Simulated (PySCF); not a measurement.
Si(OSiH3)(NHSiH3)(Me)2 (C2H13NOSi3), SMILES [SiH3]N[Si](O[SiH3])(C)C. Heavy atoms are numbered as in [CH3:1][Si:2]([CH3:3])([NH:4][SiH3:5])[O:6][SiH3:7]. Hydrogens are named by the atom that carries them.

Coordinates come from a PBE-D3(BJ)/def2-SVP optimisation. Other conformers were not sampled.

Calculation: B3LYP/def2-SVP in PySCF.

ESP charges are fitted to the potential on shells at 1.4 to 2.0 van der Waals radii. Atomic charges (e), one atom of each kind:

```
atom        ESP fit  meta-Löwdin  Mulliken  Löwdin    IAO
----------  -------  -----------  --------  ------  -----
C1 (CH3)      -0.67        -0.55     -0.24   -0.26  -0.71
Si2            1.13         1.19      0.73    0.65   1.37
N4 (NH)       -0.83        -0.78     -0.52   -0.37  -0.92
Si5 (SiH3)     0.46         0.62      0.52    0.47   0.75
O6            -0.57        -0.80     -0.58   -0.36  -0.85
Si7 (SiH3)     0.47         0.75      0.61    0.50   0.86
H on C1        0.15         0.11      0.04    0.04   0.14
H on N4        0.37         0.22      0.15    0.08   0.26
H on Si5      -0.10        -0.13     -0.11   -0.12  -0.15
H on Si7      -0.10        -0.13     -0.12   -0.12  -0.16
```

Computed Mayer and Wiberg (Löwdin basis) orders of the bonds:
```
bond    Mayer  Wiberg
------  -----  ------
C1–Si2   0.99    0.99
Si2–C3   1.00    0.99
Si2–N4   1.04    1.11
N4–Si5   1.08    1.19
Si2–O6   1.00    1.17
O6–Si7   1.05    1.25
```
